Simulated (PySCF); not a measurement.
A PySCF script (with the pyscf-properties extension) for the NMR shieldings of `B1N[Si@H](C#C)NCC1`, C4H9BN2Si, on a GFN2-xTB geometry:

```python
import basis_set_exchange as bse
import numpy as np
from pyscf import gto, dft
from pyscf.prop import nmr

atoms = """
C     3.740358    0.193614   -0.025597
C     2.609655   -0.206590   -0.095953
Si    0.894829   -0.909119   -0.164848
N     0.051539   -0.636373    1.338633
B    -1.092735    0.138589    1.503077
C    -1.723265    0.867768    0.238971
C    -1.437167    0.207524   -1.110266
N    -0.009990    0.004560   -1.294809
H     4.725926    0.559626    0.029536
H     0.970841   -2.372012   -0.353167
H     0.458325   -1.069190    2.153500
H    -1.559567    0.273783    2.574206
H    -1.310879    1.881279    0.212664
H    -2.804659    0.983378    0.338755
H    -1.984284   -0.745532   -1.167899
H    -1.800267    0.846152   -1.922883
H     0.264341   -0.005428   -2.263830
"""
names = dict.fromkeys(["C", "Si", "N", "B", "H"], "pcSseg-1")
basis = {el: gto.basis.parse(bse.get_basis(n, elements=[el], fmt="nwchem")) for el, n in names.items()}
mol = gto.M(atom=atoms, basis=basis, charge=0, verbose=0)
mf = dft.RKS(mol, xc="PBE0")
mf.grids.level = 2
mf.grids.alignment = dft.numint.BLKSIZE   # the property module wants whole blocks of grid points
mf.conv_tol = 1e-9
mf.kernel()

calc = nmr.RKS(mf)   # GIAO
C = mf.mo_coeff
Co = C[:, mf.mo_occ > 0]
resp = mf.gen_response(singlet=True, hermi=2)
def vind(x):   # induced exchange potential for any number of trial vectors
    d = np.einsum("pi,xij,qj->xpq", C, 2 * x.reshape(-1, C.shape[1], Co.shape[1]), Co, optimize=True)
    return np.einsum("xpq,pi,qj->xij", resp(d - d.transpose(0, 2, 1)), C, Co, optimize=True).ravel()
mo1, _ = nmr.rhf.solve_mo1(calc, with_cphf=vind)
sigma = calc.kernel(mo1)
for i, s in enumerate(sigma):   # ppm
    print("%2d %-2s %9.2f" % (i, mol.atom_pure_symbol(i), np.trace(s) / 3))
```

Q: What does it print?

A: 
```
 0 C      88.24
 1 C      95.15
 2 Si    402.95
 3 N     143.28
 4 B      54.49
 5 C     162.56
 6 C     145.32
 7 N     237.24
 8 H      29.93
 9 H      26.27
10 H      27.36
11 H      26.13
12 H      30.48
13 H      30.50
14 H      28.40
15 H      28.55
16 H      31.10
```

These numbers come from an equivalent density-fitted implementation of the same equations, which agrees with the script to about 0.01 ppm for H and up to a few tenths of a ppm for heavy atoms, so last digits may differ.

Size and cost of the density-fitted run: 188 basis functions, 70 s wall time on 1 thread of an Arm Neoverse N1, shared host; peak memory 0.89 GiB.
